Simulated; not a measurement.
## Relaxing a trial structure of C2H8BNSi2

The starting geometry of this gas-phase singlet was optimised with GFN2-xTB.

```xyz
14

C    -0.7600   -0.2177   -0.2715
C    -0.9723   -0.0093    0.9242
B     0.8136   -0.4053    0.8669
N     0.9712   -0.9446   -2.1559
Si    1.9702   -0.8368   -0.6999
Si   -0.6862   -0.5262   -2.1105
H     1.1985    0.6043    1.3616
H     0.7825   -1.3386    1.6023
H     2.6958   -2.1277   -0.6715
H     3.0277    0.1427   -1.0438
H     1.4098   -1.2005   -3.0238
H    -1.5960   -1.6253   -2.4554
H    -1.0417    0.7118   -2.8166
H    -1.4602    0.2224    1.8327
```

Question: Where would you expect an optimisation with r2SCAN-D4/def2-SVP to take it?

Answer: It rearranges, giving a structure given below by its coordinates. Distances that change by over a tenth: C1–C2 (1.23 → 1.36 Å), C1–B3 (1.95 → 2.53 Å), C2–B3 (1.83 → 1.55 Å). Contacts that open: B3–Si5 (1.99 → 3.45 Å). Contacts that close: C1–Si5 (2.83 → 1.90 Å).

The energy falls by 0.86 eV over 37 steps:

| step | E − E(last) (eV) |
| --- | --- |
| 1 | 0.857 |
| 5 | 0.560 |
| 9 | 0.405 |
| 13 | 0.325 |
| 17 | 0.318 |
| 21 | 0.271 |
| 25 | 0.118 |
| 29 | 0.014 |
| 33 | 0.002 |
| 37 | 0.000 |

Final geometry (Å):

```yaml
atoms:
  - { symbol: C, position_ang: [0.0473, -0.4916, -0.4644] }
  - { symbol: C, position_ang: [-0.4151, -0.3807, 0.8076] }
  - { symbol: B, position_ang: [0.5564, -0.4142, 2.0096] }
  - { symbol: N, position_ang: [0.9808, -0.7012, -2.7642] }
  - { symbol: Si, position_ang: [1.7873, -0.6993, -1.2011] }
  - { symbol: Si, position_ang: [-0.6741, -0.5118, -2.2196] }
  - { symbol: H, position_ang: [1.7425, -0.5406, 1.7874] }
  - { symbol: H, position_ang: [0.1777, -0.3197, 3.1535] }
  - { symbol: H, position_ang: [2.5050, -1.9677, -0.8600] }
  - { symbol: H, position_ang: [2.7394, 0.4349, -0.9837] }
  - { symbol: H, position_ang: [1.3609, -0.7866, -3.7003] }
  - { symbol: H, position_ang: [-1.5943, -1.6516, -2.5332] }
  - { symbol: H, position_ang: [-1.3606, 0.7460, -2.6568] }
  - { symbol: H, position_ang: [-1.5001, -0.2667, 0.9639] }
```

The end wasn't checked by frequencies. Run with an electronic-structure code, 5.1 min on 2 threads of AMD EPYC (Zen 3), on a shared host.
